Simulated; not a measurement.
Isolated molecules relaxed with PBE0-D4/def2-TZVP; ΔE leaves out vibrations. CBS: MP2 limit from def2 TZ/QZ plus the TZ coupled-cluster correction, frozen cores. This one scheme is used for every species. Double bonds are as drawn, so ΔE can hold a change between cis and trans. Functionals use def2-TZVPP. For Br outer-core shells are correlated without core-valence functions, which leaves a few kJ/mol of doubt a bond. Scalar relativity is left out up to krypton. One conformer a species, not always the lowest.

`CB/C=C/[SiH3]` + HBr → `CB/C=C/Br` + SiH₄  (substitution at a C–Si bond)

```tsv
level	ΔE (kJ/mol)	difference from CCSD(T)/CBS
r2SCAN-D4	30.3	-7.4
PBE0-D4	33.3	-4.4
PBE0	31.9	-5.8
HF/def2-TZVPP	40.2	2.5
MP2/def2-TZVPP	31.3	-6.4
CCSD/def2-TZVPP	37.0	-0.7
CCSD(T)/def2-TZVPP	34.9	-2.8
MP2/def2-QZVPP	33.1	-4.6
SCS-MP2/def2-QZVPP	33.2	-4.5
MP2/CBS(def2)	34.1	-3.6
CCSD(T)/CBS	37.7	0
```

Largest T1 diagnostic among the species: 0.011.

From PBE to PBE0 (25 % exact exchange), in def2-TZVPP and without D4, ΔE moves by +6.1 kJ/mol. In def2-TZVPP, CCSD(T) changes the Hartree–Fock value by −5.3 kJ/mol (the triples alone add −2.1 kJ/mol) and MP2 changes it by −8.9 kJ/mol.

CCSD(T)/CBS has its own doubt, a few kJ/mol and more with outer-core shells, so smaller differences from it don't rank the levels.

Wall times of runs on species here (2 to 14 atoms): PBE0-D4/def2-TZVPP single point (4 runs), 0.45 to 6 s each; CCSD(T)/def2-TZVPP single point (4 runs), 0.89 s to 4.6 min each. They ran on 2 to 4 threads of AMD EPYC 7R13 or Arm Neoverse V1 (where recorded). Some hosts were shared, and the program was a development build.
